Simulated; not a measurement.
A small benchmark: atomisation enthalpy at 298 K

8 molecules with nitrogen; the atomisation enthalpy at 298 K in kJ/mol, computed less measured. Shapes, held fixed at every level: PBE0-D4/def2-TZVP. Flexible molecules stand in one conformer, not always the lowest. Thermal terms are harmonic and unscaled (PBE0-D4/def2-TZVP); the spin-orbit lowering of the free atoms is taken from their spectra. Programs: an electronic-structure code. Measured values: Active Thermochemical Tables, CRC Handbook of Chemistry and Physics, NIST-JANAF tables.

Levels: A = HF/def2-SVP; B = SPW92/def2-TZVPP; C = wB97M-V/def2-TZVPP; D = B2PLYP/def2-TZVPP.

```tsv
molecule	from tabulated heats	A	B	C	D
NF3 (nitrogen trifluoride)	843	-721	+443	+22	-16
CH3N (methanimine)	1755	-578	+269	+6	-11
HNO3 (SMILES O=NOO)	1451	-1059	+569	+10	-21
C2F3N (cyanotrifluoromethane)	2640	-962	+624	+15	-21
CH4N2O (SMILES NC(N)=O)	3029	-1093	+579	+14	-30
C3H4N2 (SMILES c1c[nH]cn1)	3835	-1240	+727	+26	-20
C5H7N (1-methylpyrrole)	5480	-1494	+906	+19	-42
C6H8N2 (adiponitrile)	6841	-1954	+1059	+14	-57
```

Q: Which level does best on this set, which worst, and which err to one side?

A: 
```
             level                    kind  mean error  mean absolute error  worst case
       HF/def2-SVP            Hartree–Fock     -1137.6               1137.6      C6H8N2
  SPW92/def2-TZVPP                     LDA      +647.0                647.0      C6H8N2
wB97M-V/def2-TZVPP  range-separated hybrid       +15.8                 15.8      C3H4N2
 B2PLYP/def2-TZVPP           double hybrid       -27.2                 27.2      C6H8N2
```

On this set wB97M-V/def2-TZVPP has the smallest mean absolute error and HF/def2-SVP the largest. HF/def2-SVP is too low in 8 of 8; SPW92/def2-TZVPP is too high in 8 of 8; wB97M-V/def2-TZVPP is too high in 8 of 8; B2PLYP/def2-TZVPP is too low in 8 of 8. The heats of NF3, C2F3N come from older tables and can be uncertain by 10 kJ/mol or more. The tabulated value of CH4N2O is in doubt (older tables, estimates, or at odds with other calculations) and kept here. Over the 7 molecules whose values aren't doubted the mean absolute errors are A 1144.0; B 656.7; C 16.0; D 26.9. For HF/def2-SVP and SPW92/def2-TZVPP the error grows with the size of the molecule. Hartree–Fock lacks correlation and underbinds. The set is small.

Run times: 40 timed runs behind this (inputs of 4 to 16 atoms) needed 0.25 s to 3.4 min of wall time each (median 3.8 s), on 2 to 4 threads of various AMD EPYC, Arm Neoverse and Intel Xeon processors (where recorded), plus one NVIDIA H100 GPU for 5 of the runs. Among them: wB97M-V/def2-TZVPP single point (8 runs), 1.2 to 13 s each on 2 to 4 threads, plus one NVIDIA H100 GPU for one of the runs; PBE0-D4/def2-TZVP vibrational analysis (8 runs), 11 s to 3.4 min each on 2 to 4 threads, plus one NVIDIA H100 GPU for one of the runs. This isn't a like-for-like benchmark. Some hosts and some GPUs were shared, so the times are rough. The program was a development build.
